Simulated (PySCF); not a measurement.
# Db⁸⁰⁺: ionisation energy

Db⁸⁰⁺ [Ar] 3d7 [3d3/2^4 3d5/2^3, M_J = 9/2] → Db⁸¹⁺ [Ar] 3d6 [3d3/2^4 3d5/2^2, M_J = 4], as a difference of total energies. Calculation: PySCF 2.14, in an uncontracted even-tempered set (14 s from 33 bohr⁻², ratio 2.8; 13 p from 43 bohr⁻², ratio 2.8; 8 d from 43 bohr⁻², ratio 2.8; 3 f from 140 bohr⁻², ratio 3); the two-component X2C-1e Hamiltonian. Correlated levels: [Ne] frozen; the 58 highest virtual spinors dropped. "Screened" scales the spin-orbit matrix elements by Boettger's factors to mimic the two-electron term; Breit and QED terms are absent.

| method | ionisation energy (eV) |
| --- | --- |
| GHF (spin-free) | 11174.8 |
| GMP2 (spin-free) | 11175.8 |
| GHF (screened spin-orbit) | 11041.1 |
| GMP2 (screened spin-orbit) | 11041.3 |

Breit and QED terms and the two-electron picture change are absent.

The spin-free rows relax to the high-spin LS determinant and lack the spin-orbit shift.

The labels give the starting determinants; with spin-orbit coupling the two ends relaxed to ⟨J²⟩ = 24.75, ⟨L²⟩ = 17.01, ⟨S²⟩ = 2.60 and ⟨J²⟩ = 20.00, ⟨L²⟩ = 14.30, ⟨S²⟩ = 2.83.

For comparison: 11040 ± 150 eV (theoretical estimate listed by NIST; NIST Atomic Spectra Database, ionization energies).
